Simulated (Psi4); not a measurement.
C₂H (SMILES [C-]#C), charge -1, singlet, geometry from GFN2-xTB (a gas-phase anion, which may not be bound at this level); CCSD/def2-SV(P) run with Psi4 1.11.

Starting point, a job that works:

Input for Psi4:
```
memory 2 GB

molecule mol {
-1 1
  C    -0.000000   -0.000000   -0.479965
  C     0.000000    0.000000    0.746059
  H    -0.000000   -0.000000   -1.596566
}

set basis def2-sv(p)
set reference rhf

energy('ccsd')
print_variables()
```

It converges to -76.38911 Eh.

Edit:
```diff
-set basis def2-sv(p)
+set basis def2-sv()p
 set reference rhf
```

Q: Predict the outcome of the edited job.

A: The basis name is misspelt as def2-sv()p. The program stops before any SCF cycle: `psi4.driver.qcdb.exceptions.BasisSetNotFound: BasisSet::construct: Unable to find a basis set for atom 1 for key BASIS among:`.

Edit:
```diff
 set reference rhf
+set docc [8, 1]
```

Q: Predict the outcome of the edited job.

A: docc doesn't fit the electrons and irreps. The program stops before any SCF cycle: `Fatal Error: Input DOCC array has the wrong dimensions`.

Edit:
```diff
-}
```

Q: Predict the outcome of the edited job.

A: The molecule block isn't closed. The program stops before any SCF cycle: `SyntaxError: '{' was never closed`.

Edit:
```diff
 set reference rhf
+set scf_typ df
```

Q: What does the program do after this edit?

A: An option was typed that Psi4 doesn't have. The program stops before any SCF cycle: `Fatal Error: SCF_TYP is not a valid option.`.

Edit:
```diff
+symmetry d2h
 }
```

Q: What happens when this is run?

A: A point group was forced that the molecule lacks. The program stops before any SCF cycle: `Fatal Error: User specified point group (D2h) is not a subgroup of the highest`.
